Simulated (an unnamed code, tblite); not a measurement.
Cost and result up the ladder for 57-crown-19 (C₃₈H₇₆O₁₉) (133 atoms). Charge 0, multiplicity 1. Geometry: r2SCAN-D4/def2-SVP.

```xyz
133

C    10.447    1.979   -2.413
C     9.916    3.047   -3.368
O     8.571    2.868   -3.735
C     8.286    1.634   -4.349
C     6.908    1.750   -4.966
O     6.567    0.490   -5.497
C     5.599    0.520   -6.517
C     4.195    0.847   -6.003
O     3.230    0.740   -7.023
C     3.121    1.878   -7.847
C     1.968    1.682   -8.798
O     0.760    1.762   -8.090
C    -0.357    1.453   -8.880
C    -1.614    1.731   -8.094
O    -1.775    3.127   -7.978
C    -2.673    3.537   -6.974
C    -4.133    3.320   -7.376
O    -5.041    3.912   -6.476
C    -5.169    3.244   -5.244
C    -6.442    3.736   -4.588
O    -6.528    3.134   -3.322
C    -7.706    3.453   -2.627
C    -7.637    2.767   -1.279
O    -8.860    2.996   -0.618
C    -8.842    2.705    0.760
C    -8.789    1.202    1.033
O    -8.916    0.883    2.406
C    -7.857    1.280    3.249
C    -6.461    0.939    2.732
O    -6.331   -0.359    2.197
C    -6.763   -1.431    3.012
C    -5.882   -1.622    4.246
O    -6.217   -2.776    4.979
C    -5.862   -3.990    4.356
C    -5.736   -5.049    5.432
O    -5.367   -6.239    4.782
C    -5.255   -7.372    5.605
C    -4.314   -7.197    6.784
O    -3.100   -6.669    6.316
C    -2.145   -6.466    7.326
C    -1.029   -5.628    6.736
O     0.001   -5.543    7.695
C     0.819   -4.406    7.578
C     1.690   -4.418    6.329
O     2.507   -3.276    6.387
C     3.260   -3.062    5.220
C     4.097   -1.821    5.440
O     4.773   -1.536    4.242
C     5.630   -0.427    4.340
C     6.190   -0.156    2.950
O     7.201    0.822    2.953
C     6.755    2.144    3.170
C     7.864    3.108    2.796
O     8.035    3.300    1.416
C     8.563    2.202    0.699
C     9.195    2.758   -0.559
O     9.569    1.664   -1.365
H    11.433    2.326   -2.029
H    10.622    1.032   -2.948
H     9.962    4.043   -2.900
H    10.581    3.071   -4.261
H     9.026    1.394   -5.142
H     8.289    0.801   -3.619
H     6.195    2.086   -4.186
H     6.921    2.528   -5.758
H     5.579   -0.485   -6.969
H     5.897    1.239   -7.310
H     3.928    0.119   -5.219
H     4.169    1.857   -5.544
H     2.937    2.787   -7.237
H     4.043    2.051   -8.440
H     2.077    0.693   -9.294
H     2.014    2.459   -9.593
H    -0.344    0.384   -9.186
H    -0.373    2.065   -9.807
H    -1.525    1.262   -7.093
H    -2.472    1.258   -8.616
H    -2.512    4.617   -6.819
H    -2.446    3.021   -6.018
H    -4.353    2.236   -7.485
H    -4.298    3.796   -8.357
H    -5.227    2.144   -5.388
H    -4.318    3.442   -4.562
H    -6.413    4.843   -4.511
H    -7.316    3.474   -5.222
H    -8.607    3.101   -3.171
H    -7.814    4.550   -2.489
H    -7.436    1.690   -1.442
H    -6.785    3.176   -0.695
H    -9.771    3.117    1.188
H    -7.989    3.225    1.248
H    -7.872    0.750    0.611
H    -9.648    0.728    0.533
H    -7.875    2.369    3.468
H    -8.050    0.769    4.207
H    -6.180    1.613    1.906
H    -5.739    1.134    3.554
H    -7.824   -1.323    3.308
H    -6.693   -2.323    2.370
H    -5.999   -0.776    4.944
H    -4.818   -1.647    3.922
H    -6.613   -4.317    3.610
H    -4.890   -3.902    3.831
H    -6.700   -5.155    5.974
H    -4.971   -4.721    6.162
H    -4.877   -8.173    4.950
H    -6.247   -7.689    5.999
H    -4.172   -8.186    7.272
H    -4.755   -6.526    7.553
H    -1.731   -7.427    7.698
H    -2.585   -5.939    8.199
H    -1.422   -4.623    6.478
H    -0.687   -6.102    5.794
H     1.472   -4.389    8.466
H     0.217   -3.473    7.584
H     2.292   -5.352    6.297
H     1.061   -4.401    5.413
H     3.918   -3.927    4.995
H     2.603   -2.910    4.337
H     4.808   -1.990    6.276
H     3.434   -0.982    5.739
H     5.078    0.456    4.726
H     6.470   -0.622    5.041
H     5.363    0.121    2.265
H     6.644   -1.085    2.570
H     5.856    2.361    2.556
H     6.484    2.310    4.235
H     8.805    2.754    3.270
H     7.623    4.100    3.214
H     7.778    1.473    0.422
H     9.312    1.653    1.301
H     8.465    3.412   -1.073
H    10.076    3.380   -0.290
```

The unnamed code on 11 threads of AMD EPYC 7R13 on a shared host and a whole NVIDIA H100 80GB HBM3; xTB runs through tblite. Times are rough, summed over both states, and most runs start from the orbitals of an earlier one. PBE0-D4/def2-TZVP serves as the yardstick here, not as an exact answer. The other state is a doublet.

The xTB rows come from tblite. Single mean-field runs in def2-TZVP are fitted with def2-universal-jkfit. HOMO above LUMO, or a gap near zero within one spin, warns that the state may not be the lowest or that an electron is smeared out.

Raw xTB energies of ions are shifted by several eV.

| level | functions | wall time | vertical IE (eV) | difference from PBE0-D4/def2-TZVP (eV) | remarks |
| --- | --- | --- | --- | --- | --- |
| GFN2-xTB | 304 | – | 11.57 | 3.81 | – |
| GFN1-xTB | 380 | – | 12.61 | 4.85 | – |
| BLYP-D4/def2-TZVP | 2223 | 32 s | 6.51 | -1.25 | gap within one spin near zero (+1 doublet) |
| PBE-D4/def2-TZVP (with forces) | 2223 | 34 s | 6.53 | -1.23 | gap within one spin near zero (+1 doublet) |
| PBE0-D4/def2-TZVP | 2223 | 67 s | 7.76 | 0.00 | – |
